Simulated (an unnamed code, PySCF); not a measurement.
C₂H₈ClNSi, SMILES C[Si](C)(N)Cl. Atoms are numbered in the order given.

```xyz
13

C     -1.2365     0.8894    -1.2949
Si     0.0387    -0.1172    -0.3707
C      1.7917     0.1479    -0.9626
N     -0.3558    -1.7924    -0.5146
Cl    -0.0162     0.5574     1.6358
H     -1.2357     0.6273    -2.3650
H     -2.2469     0.7086    -0.8942
H     -1.0268     1.9656    -1.1952
H      2.5020    -0.4533    -0.3726
H      1.8906    -0.1389    -2.0218
H      2.0810     1.2048    -0.8549
H      0.2962    -2.4809    -0.1474
H     -1.3102    -2.0871    -0.3242
```

Coordinates come from a B3LYP-D3(BJ)/def2-SVP optimisation. One conformer was computed; it need not be the lowest.

Two levels are set side by side: PBE-D3(BJ)/def2-SVP (unnamed code) and B3LYP-D3(BJ)/def2-SVP (unnamed code). Each level has its own optimised geometry; the coordinates shown are those of the second. Frequencies come from the Hessian of PySCF at each geometry. Differences are taken from unrounded values.

| quantity | B3LYP-D3(BJ) |
|---|---|
| mean bond length (Å) | 1.352 |
| bond C1–Si2 (Å) | 1.869 |
| bond Si2–C3 (Å) | 1.869 |
| bond Si2–N4 (Å) | 1.727 |
| bond Si2–Cl5 (Å) | 2.118 |
| bond C1–H6 (Å) | 1.102 |
| bond C1–H7 (Å) | 1.102 |
| bond C1–H8 (Å) | 1.101 |
| bond C3–H9 (Å) | 1.102 |
| bond C3–H10 (Å) | 1.102 |
| bond C3–H11 (Å) | 1.101 |
| bond N4–H12 (Å) | 1.017 |
| bond N4–H13 (Å) | 1.017 |
| highest harmonic wavenumber (cm⁻¹) | 3641 |
| mean harmonic wavenumber (cm⁻¹) | 1350 |
| zero-point energy (kcal/mol) | 63.67 |

Q: What does PBE-D3(BJ) give, and how far is it from B3LYP-D3(BJ)? (An estimate is asked for; the answer gives what the named calculation found.)

A: 
```tsv
quantity	PBE-D3(BJ)	PBE-D3(BJ) minus B3LYP-D3(BJ)
mean bond length (Å)	1.359	0.007
bond C1–Si2 (Å)	1.875	0.006
bond Si2–C3 (Å)	1.875	0.006
bond Si2–N4 (Å)	1.739	0.012
bond Si2–Cl5 (Å)	2.123	0.005
bond C1–H6 (Å)	1.109	0.007
bond C1–H7 (Å)	1.109	0.007
bond C1–H8 (Å)	1.108	0.007
bond C3–H9 (Å)	1.109	0.007
bond C3–H10 (Å)	1.109	0.007
bond C3–H11 (Å)	1.108	0.007
bond N4–H12 (Å)	1.025	0.008
bond N4–H13 (Å)	1.025	0.008
highest harmonic wavenumber (cm⁻¹)	3563	-77
mean harmonic wavenumber (cm⁻¹)	1318	-32
zero-point energy (kcal/mol)	62.16	-1.51
```

GGA bonds tend to be longer and softer than those of functionals with exact exchange. Differences between two approximate levels are no errors against the true value.
